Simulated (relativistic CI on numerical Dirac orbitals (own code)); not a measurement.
## Radial parameters of Cm⁸⁸⁺

Calculated at this level of theory: Dirac-Coulomb-Breit CI, orbitals from a KLI potential per configuration, model QED (radiative potential, 1s self-energy scaled to tabulated hydrogen-like ionisation energies), unscaled Slater integrals (own radial code, finite nucleus).

Slater integrals F^k, G^k are unscaled and averaged over j, outside the closed core 1s2; ζ comes from projecting the Hamiltonian with its Breit term on Σ l·s of the shell.

- 2s²2p⁴: F^2(2p,2p) = 1.8901e+06, ζ(2p) = 2.6333e+07 cm⁻¹; <r>(2p) = 0.04832, <r^2>(2p) = 0.002894 (bohr units).
- 2s2p⁵: G^1(2s,2p) = 2.1222e+06, ζ(2p) = 2.6312e+07 cm⁻¹; <r>(2s) = 0.05182, <r^2>(2s) = 0.003246, <r>(2p) = 0.04835, <r^2>(2p) = 0.002898 (bohr units).
- 2s²2p³3s: F^2(2p,2p) = 1.898e+06, ζ(2p) = 2.6564e+07, G^1(2p,3s) = 218670 cm⁻¹; <r>(2p) = 0.04813, <r^2>(2p) = 0.002871, <r>(3s) = 0.1253, <r^2>(3s) = 0.01808 (bohr units).

Averages of the first 10 configurations, taken without configuration mixing, which lowers the lowest level and can move excited configurations by several eV; other configurations of the list can lie among them:

```tsv
Configuration	Parity	States	Average energy above the lowest level (eV)
2s²2p⁴	even	15	3274.6
2s2p⁵	odd	12	7193.6
2p⁶	even	1	11201.3
2s²2p³3s	odd	40	19309.6
2s²2p³3p	even	120	20446.9
2p⁵3s	odd	12	27156.9
2s²2p³3d	odd	200	21276.6
2p⁵3p	even	36	28274.0
2p⁵3d	odd	60	29105.0
2s2p⁴3s	even	60	23188.6
```

Time and hardware: the run behind this took 1.7 s of wall time on one thread (processor not recorded).
